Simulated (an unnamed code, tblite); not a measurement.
Spin states of OsCpCl(PF3)2 (C5H5ClF6OsP2), formally d⁶, each relaxed with PBE-D4/def2-SVP in the unnamed code. Electronic energies in the gas phase.

In the def2 sets Os takes a core potential; there is no spin–orbit coupling. The xTB rows come from tblite. Correlated methods freeze 26 core orbitals; core or outer-core shells of Os are correlated, in sets that lack core-valence functions.

Singlet geometry:

```xyz
20

Os    0.1996    0.1383    0.3039
C    -1.9620   -0.2745    0.8617
C    -1.6754   -0.7136   -0.4948
C    -1.3181    0.4441   -1.2709
C    -1.3838    1.6057   -0.3983
C    -1.7666    1.1431    0.9016
H    -2.2737   -0.9100    1.6979
H    -1.7711   -1.7387   -0.8720
H    -1.0886    0.4527   -2.3434
H    -1.1772    2.6447   -0.6790
H    -1.8208    1.7647    1.8040
Cl    1.2408    1.1700    2.2357
P     1.9409    0.7664   -0.8901
F     2.2153    2.3350   -1.0931
F     1.9636    0.3652   -2.4495
F     3.4315    0.3107   -0.5196
P     1.1110   -1.8194    0.7163
F     2.1552   -2.1075    1.8957
F     1.9175   -2.5786   -0.4527
F     0.0618   -2.9983    1.0464
```

Triplet geometry:

```xyz
20

Os   -0.3307    0.3171   -0.2476
C    -0.5416   -1.3916    1.3004
C     0.7992   -1.2527    0.7758
C     0.7297   -1.6909   -0.6019
C    -0.5827   -2.2941   -0.8302
C    -1.3535   -2.0974    0.3153
H    -0.8430   -1.1706    2.3321
H     1.7038   -0.9990    1.3410
H     1.5804   -1.7550   -1.2927
H    -0.9289   -2.7041   -1.7866
H    -2.4184   -2.3334    0.4310
Cl   -2.1802    0.6001   -1.7658
P     1.0973    1.5568   -1.3835
F     1.6114    0.9437   -2.7795
F     2.5417    1.8465   -0.7369
F     0.7923    3.0545   -1.8727
P    -0.4059    1.9338    1.2616
F    -1.7752    2.7144    1.5904
F     0.5606    3.2179    1.1713
F    -0.0562    1.5041    2.7786
```

Only these spin states were relaxed. A quintet, which d6 allows, wasn't run and may lie lower. The triplet has other bonds than the singlet, so the gap mixes isomer and spin.

Second-order perturbation terms are unreliable where d shells bring near-degenerate states, and here MP2/def2-SVP lies more than 0.4 eV from the median of the functionals without such a term.

(1) Estimate which spin state lies lowest at each of these levels, and by how much: GFN1-xTB; GFN2-xTB; HF/def2-SVP; PBE-D4/def2-SVP; PBE0-D4/def2-SVP; MP2/def2-SVP.

## Answers

(1) 
```tsv
level	triplet − singlet (kcal/mol)	lowest of these	remarks
GFN1-xTB	46.6	singlet	–
GFN2-xTB	36.7	singlet	–
HF/def2-SVP	54.8	singlet	test for broken spin undecided (singlet)
PBE-D4/def2-SVP	52.5	singlet	–
PBE0-D4/def2-SVP	58.0	singlet	–
MP2/def2-SVP	76.8	singlet	test for broken spin undecided (singlet)
```

The xTB methods have no spin-polarisation term.

Wall time of the runs with 20 atoms in the input: PBE-D4/def2-SVP single point in the unnamed code (2 runs), 10 to 15 s each on 6 threads; PBE0-D4/def2-SVP single point in the unnamed code (2 runs), 17 to 18 s each on 6 threads; MP2/def2-SVP single point in the unnamed code (2 runs), 20 to 45 s each on 6 threads; PBE-D4/def2-SVP relaxation in the unnamed code (2 runs), 2.3 to 6.9 min each on 6 threads. They ran on Intel Xeon at 2.5 GHz. Each time covers all that its run computed. The hosts were shared, and the unnamed code was a development build.
